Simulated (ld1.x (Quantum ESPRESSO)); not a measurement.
Results of a calculation; reference values are marked as such.
# Hardness and transferability of assorted potentials

Generated with ld1.x 7.5 (TM, RRKJ, ultrasoft, PAW), atompaw 4.2 or ONCVPSP 4.0.1. The cutoff is in Ry: for ld1.x and atompaw files where the sum of valence levels is converged to 10 mRy in a Bessel basis, for ONCV files where the hardest occupied wave has 1 mHa per electron of residual kinetic energy. The error is the largest all-electron minus pseudo excitation energy over each file’s own test configurations (ionisations up to +4, promotions, holes and added fractions of an electron), all of which were solved. The labels leave out finer settings (local radius, basis sizes, second energies), which also bear on the numbers. Spin-polarised tests are not counted. The rows are a selection from randomly drawn settings: files with unsolved tests, undetermined cutoffs or missed reference levels are left out.

```tsv
element	potential	cutoff (Ry)	largest error (meV)	bound ghosts
C	ultrasoft, LDA (PZ), non-relativistic, rc 1.35/1.45/1.30 (spd), local smoothed, core correction no, reference 2s2 2p1	25	+183	none
S	ultrasoft, PW91, scalar-relativistic, rc 1.25/1.75/1.65 (spd), local smoothed, core correction yes, reference 3s2 3p4	25	+53	none
Nb	PAW, PBE, scalar-relativistic, rc 3.05/3.25/2.30 (spd), local smoothed, core correction yes, reference 4d4 5s1 5p0	18	-1777	none
Pr	ultrasoft, PBEsol, scalar-relativistic, rc 2.40/2.70/3.95/1.45 (spdf), local smoothed, core correction yes, reference 4f3 5s2 5p6 5d1 6s1 6p0	70	-65	none
Pb	ultrasoft, revPBE, scalar-relativistic, rc 2.15/2.40/1.35 (spd), local smoothed, core correction yes, reference 5d10 6s2 6p2	60	-124	none
Po	TM, PBE, non-relativistic, rc 1.90/2.00 (sp), local s, core correction no, reference 6s2 6p4	25	-41	none
At	TM semilocal, PBE, scalar-relativistic, rc 1.40/2.15 (sp), local p, core correction yes, reference 6s2 6p3	70	-126	none
```

Question: Fill in the row for K: TM semilocal, PBE, scalar-relativistic, rc 3.95/4.20/3.65 (spd), local d, core correction yes, reference 4s0.5 4p0.5.

Answer: cutoff 6 Ry, largest error -0.8 meV, bound ghosts: none.

Cost: 8 timed runs behind this took 0.57 to 2.4 s of wall time each (median 1.2 s), on one thread (processor not recorded).
